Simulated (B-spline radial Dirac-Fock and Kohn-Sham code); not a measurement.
Photoemission from Sg at 10300 eV, detector at θ = 45°, φ = 0°

System: atomic seaborgium, [Rn] 5f14 6d4 7s2 (predicted ground configuration). The computed values come from an atomic code on a B-spline grid: Dirac-Hartree-Slater photoionisation with a Latter tail; cross sections with all multipoles, angular parameters from the dipole term and its interference with E2. Thresholds are orbital energies of the model. For linearly polarised light dσ/dΩ = σ/(4π) [1 + β P₂(cos θ) + (δ + γ cos²θ) sin θ cos φ], with θ from the polarisation vector and φ the angle between the beam and the projection of the electron momentum on the plane normal to the polarisation. The dipole factor is 1 + βP₂ and the non-dipole term is the rest of the bracket. Open shells are filled statistically over j.

| subshell | threshold (eV) | σ (kb) | β | γ | δ | dipole factor | non-dipole term | dσ/dΩ (kb/sr) |
| --- | --- | --- | --- | --- | --- | --- | --- | --- |
| 3s | 8699.2 | 5.14 | 1.43 | 1.81 | 0.000 | 1.356 | +0.642 | 0.818 |
| 3p1/2 | 8263.7 | 7.84 | 1.29 | 0.66 | 0.042 | 1.323 | +0.263 | 0.990 |
| 3p3/2 | 6339.1 | 19.6 | 1.43 | -0.07 | 0.021 | 1.357 | -0.011 | 2.10 |
| 3d3/2 | 5644.8 | 20.5 | 1.22 | 0.17 | 0.131 | 1.304 | +0.152 | 2.38 |
| 3d5/2 | 5292.6 | 25.5 | 1.26 | 0.45 | 0.113 | 1.314 | +0.239 | 3.15 |
| 4s | 2413.6 | 1.86 | 1.56 | 0.47 | -0.014 | 1.390 | +0.155 | 0.229 |
| 4p1/2 | 2202.9 | 2.56 | 1.67 | 0.03 | -0.022 | 1.418 | -0.003 | 0.288 |
| 4p3/2 | 1664.2 | 5.43 | 1.68 | 0.01 | 0.027 | 1.420 | +0.021 | 0.623 |
| 4d3/2 | 1330.6 | 4.47 | 1.44 | 0.70 | 0.114 | 1.359 | +0.329 | 0.601 |
| 4d5/2 | 1238.3 | 5.58 | 1.32 | 0.89 | 0.107 | 1.330 | +0.391 | 0.765 |
| 4f5/2 | 797.8 | 1.26 | 0.95 | 1.51 | 0.325 | 1.238 | +0.765 | 0.201 |
| 4f7/2 | 771.0 | 1.49 | 0.90 | 1.55 | 0.335 | 1.224 | +0.784 | 0.238 |
| 5s | 590.8 | 0.580 | 1.59 | 0.28 | -0.015 | 1.397 | +0.090 | 0.0686 |
| 5p1/2 | 499.1 | 0.744 | 1.71 | 0.04 | -0.021 | 1.428 | -0.002 | 0.0844 |
| 5p3/2 | 351.3 | 1.47 | 1.72 | 0.06 | 0.028 | 1.430 | +0.042 | 0.172 |
| 5d3/2 | 216.3 | 1.03 | 1.47 | 0.80 | 0.107 | 1.367 | +0.359 | 0.141 |
| 5d5/2 | 194.6 | 1.26 | 1.32 | 0.97 | 0.104 | 1.331 | +0.416 | 0.176 |
| 5f5/2 | 39.44 | 0.210 | 0.94 | 1.53 | 0.316 | 1.235 | +0.763 | 0.0334 |
| 5f7/2 | 35.47 | 0.242 | 0.88 | 1.56 | 0.327 | 1.221 | +0.782 | 0.0386 |
| 6s | 96.06 | 0.130 | 1.59 | 0.24 | -0.015 | 1.398 | +0.075 | 0.0152 |
| 6p1/2 | 65.76 | 0.145 | 1.72 | 0.04 | -0.021 | 1.430 | 0.000 | 0.0165 |
| 6p3/2 | 39.22 | 0.244 | 1.73 | 0.08 | 0.029 | 1.432 | +0.047 | 0.0287 |
| 6d3/2 | 7.11 | 0.0327 | 1.47 | 0.82 | 0.106 | 1.368 | +0.364 | 0.00451 |
| 6d5/2 | 5.48 | 0.0352 | 1.32 | 0.98 | 0.103 | 1.331 | +0.420 | 0.00490 |
| 7s | 8.62 | 0.0136 | 1.59 | 0.24 | -0.015 | 1.399 | +0.073 | 0.00159 |
